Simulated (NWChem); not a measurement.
System: C₂H₂O₄ cation, doublet; SMILES of the neutral closed-shell parent OC(C(=O)O)=O

The following NWChem deck was run.

```
start job
memory heap 200 mb stack 900 mb global 1100 mb
charge 1
geometry units angstroms noautosym nocenter noautoz
  O      1.119039     1.340610    -0.190700
  C     -0.046515     0.811896    -0.190464
  O     -1.147953     1.264521    -0.190303
  C      0.046515    -0.811896    -0.190464
  O     -1.119039    -1.340610    -0.190700
  O      1.147953    -1.264521    -0.190303
  H      1.095734     2.320049    -0.190731
  H     -1.095734    -2.320049    -0.190731
end
basis spherical
  O library def2-svp
  C library def2-svp
  H library def2-svp
end
dft
  odft
  mult 2
  xc b3lyp
  iterations 150
  mulliken
end
task dft energy
esp
  recalculate
  probe 0.07
  range 0.3
  factor 1.0
  spacing 0.02
end
task esp
```

Excerpt of the output:

```
             Northwest Computational Chemistry Package (NWChem) 7.3.0
             --------------------------------------------------------

                             Geometry "geometry" -> ""
                             -------------------------

 Output coordinates in angstroms (scale by  1.889725989 to convert to a.u.)

  No.       Tag          Charge          X              Y              Z
 ---- ---------------- ---------- -------------- -------------- --------------
    1 O                    8.0000     1.11903900     1.34061000    -0.19070000
    2 C                    6.0000    -0.04651500     0.81189600    -0.19046400
    3 O                    8.0000    -1.14795300     1.26452100    -0.19030300
    4 C                    6.0000     0.04651500    -0.81189600    -0.19046400
    5 O                    8.0000    -1.11903900    -1.34061000    -0.19070000
    6 O                    8.0000     1.14795300    -1.26452100    -0.19030300
    7 H                    1.0000     1.09573400     2.32004900    -0.19073100
    8 H                    1.0000    -1.09573400    -2.32004900    -0.19073100

 Effective nuclear repulsion energy (a.u.)     233.6495695605

                                 NWChem DFT Module
                                 -----------------

 Summary of "ao basis" -> "ao basis" (spherical)
 ------------------------------------------------------------------------------
       Tag                 Description            Shells   Functions and Types
 ---------------- ------------------------------  ------  ---------------------
 O                          def2-svp                 6       14   3s2p1d
 C                          def2-svp                 6       14   3s2p1d
 H                          def2-svp                 3        5   2s1p

            General Information
            -------------------
          SCF calculation type: DFT
          Wavefunction type:  spin polarized.
          No. of atoms     :     8
          No. of electrons :    45
           Alpha electrons :    23
            Beta electrons :    22
          Charge           :     1
          Spin multiplicity:     2
          Use of symmetry is: off; symmetry adaption is: off
          Maximum number of iterations: 150
          AO basis - number of functions:    94
                     number of shells:    42
          Convergence on energy requested:  1.00D-06
          Convergence on density requested:  1.00D-05
          Convergence on gradient requested:  5.00D-04

              XC Information
              --------------
                         B3LYP Method XC Potential
                     Hartree-Fock (Exact) Exchange  0.200
                        Slater Exchange Functional  0.800 local
                    Becke 1988 Exchange Functional  0.720 non-local
              Lee-Yang-Parr Correlation Functional  0.810
                  VWN I RPA Correlation Functional  0.190 local

             Grid Information
             ----------------
          Grid used for XC integration:  medium
          Radial quadrature: Mura-Knowles
          Angular quadrature: Lebedev.
          Tag              B.-S. Rad. Rad. Pts. Rad. Cut. Ang. Pts.
          ---              ---------- --------- --------- ---------
          O                   0.60       49          11.0       434
          C                   0.70       49          10.0       434
          H                   0.35       45          12.0       434
          Grid pruning is: on
          Number of quadrature shells:   384
          Spatial weights used:  Erf1

      Superposition of Atomic Density Guess
      -------------------------------------

 Sum of atomic energies:        -375.01279456

 Renormalizing density from      46.00 to     45

      Non-variational initial energy
      ------------------------------

 Total energy =    -372.222971
 1-e energy   =    -956.937394
 2-e energy   =     351.064853
 HOMO         =      -0.652236
 LUMO         =      -0.341461

     ---------------------------------------------
      Total Density - Mulliken Population Analysis
     ---------------------------------------------

    Atom       Charge   Shell Charges
 -----------   ------   -------------------------------------------------------
    1 O    8     8.39   1.99  1.14  0.55  3.10  1.59  0.01
    2 C    6     5.12   1.99  0.92  0.14  1.50  0.44  0.13
    3 O    8     8.43   1.99  1.19  0.62  3.05  1.56  0.02
    4 C    6     5.12   1.99  0.92  0.14  1.50  0.44  0.13
    5 O    8     8.39   1.99  1.14  0.55  3.10  1.59  0.01
    6 O    8     8.43   1.99  1.19  0.62  3.05  1.56  0.02
    7 H    1     0.56   0.46  0.04  0.06
    8 H    1     0.56   0.46  0.04  0.06

     --------------------------------------------
      Spin Density - Mulliken Population Analysis
     --------------------------------------------

    Atom       Charge   Shell Charges
 -----------   ------   -------------------------------------------------------
    1 O    8     0.04   0.00  0.00 -0.00  0.04  0.01  0.00
    2 C    6     0.17   0.00  0.02  0.03  0.09  0.01  0.01
    3 O    8     0.28   0.00  0.00 -0.00  0.20  0.08 -0.00
    4 C    6     0.17   0.00  0.02  0.03  0.09  0.01  0.01
    5 O    8     0.04   0.00  0.00 -0.00  0.04  0.01  0.00
    6 O    8     0.28   0.00  0.00 -0.00  0.20  0.08 -0.00
    7 H    1     0.01   0.01  0.00  0.00
    8 H    1     0.01   0.01  0.00  0.00

   convergence    iter        energy       DeltaE   RMS-Dens  Diis-err
 ---------------- ----- ----------------- --------- --------- ---------
 d= 0,ls=0.0,diis     1   -377.3885284021 -6.11D+02  1.20D-02  6.26D-01
                                                     1.36D-02  6.81D-01
 d= 0,ls=0.0,diis     2   -376.6934116279  6.95D-01  8.49D-03  2.72D+00
                                                     8.71D-03  2.53D+00
 d= 0,ls=0.0,diis     3   -377.6519966721 -9.59D-01  1.82D-03  4.23D-02
                                                     2.00D-03  4.78D-02
 d= 0,ls=0.0,diis     4   -377.6572547995 -5.26D-03  9.98D-04  3.37D-02
                                                     9.02D-04  2.98D-02
 d= 0,ls=0.0,diis     5   -377.6695103432 -1.23D-02  1.39D-04  3.99D-04
                                                     1.87D-04  3.35D-04
  Resetting Diis
 d= 0,ls=0.0,diis     6   -377.6697072864 -1.97D-04  7.29D-05  3.96D-05
                                                     8.29D-05  1.19D-05
 d= 0,ls=0.0,diis     7   -377.6697363482 -2.91D-05  2.94D-05  4.01D-06
                                                     2.98D-05  3.78D-06
 d= 0,ls=0.0,diis     8   -377.6697396288 -3.28D-06  1.07D-05  1.87D-06
                                                     1.62D-05  2.68D-06
 d= 0,ls=0.0,diis     9   -377.6697408532 -1.22D-06  8.91D-06  1.08D-06
                                                     4.61D-06  3.62D-07
 d= 0,ls=0.0,diis    10   -377.6697412830 -4.30D-07  4.97D-06  7.75D-08
                                                     1.04D-05  3.34D-07
 d= 0,ls=0.0,diis    11   -377.6697415040 -2.21D-07  2.07D-06  7.22D-08
                                                     1.21D-06  4.89D-08

         Total DFT energy =     -377.669741504039
      One electron energy =     -968.756091292099
           Coulomb energy =      402.969968003928
    Exchange-Corr. energy =      -45.533187776323
 Nuclear repulsion energy =      233.649569560456

 Numeric. integr. density =       45.000004854311

                    DFT Final Alpha Molecular Orbital Analysis
                    ------------------------------------------

 Vector   21  Occ=1.000000D+00  E=-6.199054D-01
              MO Center=  1.0D-05,  9.6D-05, -1.9D-01, r^2= 3.5D+00
   Bfn.  Coefficient  Atom+Function         Bfn.  Coefficient  Atom+Function
  ----- ------------  ---------------      ----- ------------  ---------------
     6      0.341801  1 O  pz                62     -0.341773  5 O  pz
    34     -0.322885  3 O  pz                76      0.322862  6 O  pz
     9      0.244770  1 O  pz                65     -0.244751  5 O  pz
    37     -0.216025  3 O  pz                79      0.216011  6 O  pz
    27     -0.039954  2 C  d  1              55     -0.039951  4 C  d  1

[...]

                     NWChem Electrostatic Potential Fit Module
                     -----------------------------------------

 Atom parameters

 Number of atoms is                                    8
 Number of basis functions is                         94

 Grid parameters

 Maximum number of grid points is                  33992
 Number of grid points is                          33991
 Grid range                                     0.300000 nm
 Grid spacing                                   0.020000 nm
 Probe radius                                   0.070000 nm
 Atom radius factor                             1.000000

 Atomic radii

    1    0.100000
    6    0.147000
    8    0.136000
 FASTESP  F
  using M.O. file = ./job.movecs

    Atom              Coordinates                           Charge

                                                  ESP

    1 O     0.111904    0.134061   -0.019070   -0.445201
    2 C    -0.004652    0.081190   -0.019046    0.634318
    3 O    -0.114795    0.126452   -0.019030   -0.196077
    4 C     0.004652   -0.081190   -0.019046    0.629636
    5 O    -0.111904   -0.134061   -0.019070   -0.444641
    6 O     0.114795   -0.126452   -0.019030   -0.194259
    7 H     0.109573    0.232005   -0.019073    0.507873
    8 H    -0.109573   -0.232005   -0.019073    0.508350
                                            ------------
                                                1.000000

 Dipole moment                                  0.004496

 Quadrupole moment Qxx                        -17.467479
                   Qyy                         30.587132
                   Qzz                        -13.119653

 RMS deviation kJ/mol                           0.034570

 RRMS %                                         1.524385
```

Level: B3LYP/def2-SVP, spin-unrestricted. In the optimisation the excess spin sits in a (C2, its own frame). Structure relaxed at the PBE0/def2-SVP, spin-unrestricted level. This spin state was assumed; another may lie lower. No stability test was run on the SCF state.
